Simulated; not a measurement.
Compare A (`C[SiH2]CC=O`) with its isomer B (`CC[SiH]1CO1`).

Program: an electronic-structure code. Geometries: PBE0-D4/def2-TZVP. ΔE: electronic, gas phase. CCSD(T)/CBS is the MP2 limit (def2-TZVPP, def2-QZVPP) plus CCSD(T) − MP2 in def2-TZVPP, frozen cores. DFT in def2-TZVPP. B3LYP here is the variant with VWN-RPA as its local correlation; programs differ in this. One conformer a species, not always the lowest.

A:

Z-matrix (Å, degrees):
```
C
Si 1 1.866
H 1 1.091 2 110.2
H 1 1.092 2 110.6 3 -120.1
H 1 1.093 2 111.0 3 120.2
C 2 1.892 1 112.1 3 -63.1
H 2 1.491 1 110.0 3 178.7
H 2 1.486 1 111.5 3 59.3
C 6 1.496 2 114.0 1 63.4
H 6 1.098 2 110.9 1 -58.6
H 6 1.098 2 111.0 1 -174.1
O 9 1.202 6 124.3 2 -3.5
H 9 1.112 6 115.9 2 176.7
```

B:

```xyz
13

C    -0.6663    1.0484    1.5797
C     0.4930    0.4268    0.7998
Si   -0.0648   -0.8398   -0.4396
C     0.5729   -0.9673   -2.1239
O    -0.7163   -0.2943   -1.8697
H    -0.3062    1.7721    2.3146
H    -1.2388    0.2902    2.1204
H    -1.3575    1.5697    0.9136
H     1.0566    1.1953    0.2620
H     1.1994   -0.0549    1.4860
H    -0.7711   -1.9869    0.1827
H     0.4660   -1.8716   -2.7200
H     1.3332   -0.2877   -2.5055
```

(1) Which is lower in electronic energy at CCSD(T)/CBS, and by how much? (Estimate.)

(2) Give E(B) − E(A) in kcal/mol with CCSD/def2-TZVPP, HF/def2-TZVPP, B3LYP, CCSD(T)/def2-TZVPP, BLYP-D4, MP2/def2-TZVPP, PBE-D4. (Estimate.)

(3) Does the order hold for the free energy at 298.15 K (harmonic terms from PBE0-D4)? (Best estimate.)

Largest T1 diagnostic: 0.013.

Answers

(1) Computed: A, by 5.6 kcal/mol.

(2) The program gave: CCSD/def2-TZVPP 7.2, HF/def2-TZVPP 13.0, B3LYP 7.4, CCSD(T)/def2-TZVPP 7.0, BLYP-D4 8.4, MP2/def2-TZVPP 5.0, PBE-D4 5.4. None reverses the order clearly.

(3) The program gave: Yes: G(B) − G(A) = +9.7 kcal/mol, for one conformer each. Modes under 60 cm⁻¹, often nearly free rotors, make the harmonic entropy too high.

Leaving LDA and LC-ωPBE aside and taking each functional with its dispersion term where it has one, the values, not all of them listed here, spread over 3.6 kcal/mol, from PBE-QIDH to BLYP-D4. LDA lies −3.1 kcal/mol from PBE without D4. At CCSD(T), def2-SVP lies +10.4 kcal/mol from the extrapolated value and def2-TZVPP +1.4 kcal/mol.

Wall times of runs on species here (13 atoms): BLYP-D4/def2-TZVPP single point (2 runs), 2.2 to 2.6 s each; PBE-D4/def2-TZVPP single point (2 runs), 2.8 to 3.1 s each; PBE0-D4/def2-TZVPP single point (2 runs), 3.2 to 3.4 s each; MP2/def2-QZVPP single point (2 runs), 30 to 34 s each; PBE0-D4/def2-TZVP relaxation (2 runs), 31 to 35 s each; CCSD(T)/def2-TZVPP single point (2 runs), 3.6 to 3.9 min each. They ran on 4 threads of Arm Neoverse V1. The hosts were shared, so the times are rough. The program was a development build.
